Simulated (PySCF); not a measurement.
Structure problem from calculated spectra and properties.

Formula: C5H7F2N.

| Item | Value |
| --- | --- |
| UV, first state | lowest singlet excitation: 7.29 eV (170 nm, f = 0.001) [TDDFT PBE0/def2-SVPD] |
| NMR, other nuclei | isotropic shieldings of nuclei other than C and H, by class: -47 (1 N), 386 (1 F), 397 (1 F) ppm [GIAO PBE0/pcSseg-1] |
| Dipole | 3.64 D [PBE0/def2-SVPD] |
| 13C NMR | chemical shifts (computed TMS as zero) by class: 121.6 (1 C), 88.3 (1 C), 77.8 (1 C), 48.2 (1 C), 23.4 (1 C) ppm [GIAO PBE0/pcSseg-1] |
| Rotational structure | rotational constants A, B, C: 3.939, 1.032, 0.985 GHz [GFN2-xTB] |
| UV, strongest line | among the 8 lowest singlet transitions: S7 at 9.09 eV (136 nm, f = 0.057) [TDDFT PBE0/def2-SVPD] |

Electronic properties: PySCF, gas phase, density fitting. Levels stand in brackets. The structure is a single GFN2-xTB conformer in the gas phase; no vibrational or solvent corrections. NMR classes are plain means over equivalent atoms (diastereotopic ones count apart unless rotation or inversion swaps them), as if these changed places fast.

**Question.** Give a SMILES that accounts for the data.

**Answer.** Numbering: `[CH3:1][C@@H:2]([F:3])[CH2:4][C@H:5]([F:6])[C:7]#[N:8]`. Its formula, C5H7F2N, gives 2 degrees of unsaturation: 0 rings and 2 π bonds in the structure found. 5 carbons fall into 5 classes; from least to most shielded: nitrile carbon [C7] (121.6 ppm), sp3 C–F carbon [C2] (88.3 ppm), sp3 C–F carbon [C5] (77.8 ppm), chain CH2 carbon [C4] (48.2 ppm), methyl carbon [C1] (23.4 ppm). The other shieldings belong to: -47 ppm, nitrile nitrogen [N8]; 386 ppm, alkyl fluorine [F3]; 397 ppm, alkyl fluorine [F6]. S1 is mainly HOMO→LUMO (weight 0.78); the largest Löwdin shares of the orbital it empties are 0.26 on the nitrile nitrogen, 0.17 on the nitrile carbon, 0.11 on the chain CH2 carbon and 0.09 on an alkyl fluorine, of the orbital it fills 0.29 on the nitrile nitrogen, 0.26 on the nitrile carbon, 0.16 on an sp3 C–F carbon and 0.13 on an alkyl fluorine. The optimised geometry has point group C1 and is an asymmetric top. Structure: `C[C@@H](F)C[C@H](F)C#N`. Computed isomers that give other values at the same levels: `[H]/N=C1\CC[C@@H]1C(F)F` (rotational constant A: 3.381 GHz; this holds for the one conformer computed); `C=C/C(=N\C)C(F)F` (13C chemical shifts (computed TMS as zero) by class: 168.2 (1 C), 138.0 (1 C), 126.4 (1 C), 126.3 (1 C), 38.9 (1 C) ppm); `FCC1=C(F)CNC1` (13C chemical shifts (computed TMS as zero) by class: 170.7 (1 C), 121.3 (1 C), 77.7 (1 C), 55.3 (1 C), 55.1 (1 C) ppm). The assignments are read from this structure; whether some other isomer fits the data as well wasn't checked. The mirror image fits equally.

Shape of the structure used: `[CH3:1][C@@H:2]([F:3])[CH2:4][C@H:5]([F:6])[C:7]#[N:8]`: C1–C2–C4–C5 176°, C2–C4–C5–F6 -68°.

Run times: 5 timed runs behind this (inputs of 15 atoms) took 18 to 80 s of wall time each (median 36 s), on one thread of various Arm Neoverse processors (where recorded). Of these: PBE0/pcSseg-1 NMR shielding (3 runs), 18 to 36 s each; TDDFT PBE0/def2-SVPD, 80 s. Each time covers all that its run computed. Some hosts were shared, so the times are rough.
